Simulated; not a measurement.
All-electron atom: Og I in [Rn] 5f14 6d10 7s2 7p5.5 7d0.5 (fractional occupations, a model configuration).

All-electron calculation, scalar-relativistic Kohn-Sham, r2SCAN, spin-unpolarised, spherical densities, finite nucleus; meta-GGA in the generalised Kohn-Sham scheme; Fermi nuclear charge, rms radius 6.14 fm (estimated from 0.836 A^(1/3) + 0.57 fm). Program: a radial shooting solver on a logarithmic mesh with Libxc functionals.

Energy parts (eV):
total: -1473884.64
kinetic: 2057045.11
electron-nucleus: -4022385.96
Hartree: 511991.06
exchange-correlation: -20534.84

Orbitals (lengths in bohr, moments of r in powers of bohr; r(90%) holds 90 % of the orbital's charge):
orbital  occ.  eigenvalue (eV)  r(90%)       <r>
1s          2        -222912.3  0.0170  0.008800
2s          2        -46726.66  0.0591   0.03706
2p          6        -33604.68  0.0640   0.03876
3s          2        -12725.39   0.144   0.09756
3p          6        -9245.787   0.164    0.1092
3d         10        -7366.674   0.157    0.1015
4s          2        -3761.793   0.298    0.2081
4p          6        -2637.616   0.343    0.2382
4d         10        -1921.972   0.363    0.2467
4f         14        -1289.196   0.353    0.2330
5s          2        -1044.708   0.573    0.4081
5p          6        -667.9781   0.675    0.4784
5d         10        -400.9726   0.767    0.5352
6s          2        -227.5668    1.13    0.8052
5f         14        -160.2334   0.908    0.6111
6p          6        -117.4053    1.41     1.003
6d         10         -40.1567    1.89     1.299
7s          2         -31.6114    2.56     1.795
7p        5.5         -10.0211    3.82     2.613
7d        0.5          -0.3855    22.5     15.00

The highest occupied level is 7d at -0.386 eV. The density falls to 0.001 e/bohr^3 at r = 4.62 bohr. Summed over all electrons, <r^2> = 219.7 bohr^2, which gives a Langevin (diamagnetic) susceptibility term of -174 x 10^-6 cm^3/mol. The electron density at the nucleus is 7.182e+07 e/bohr^3 (large components only).

Timing: the run behind this needed 0.17 s on one thread (processor not recorded).
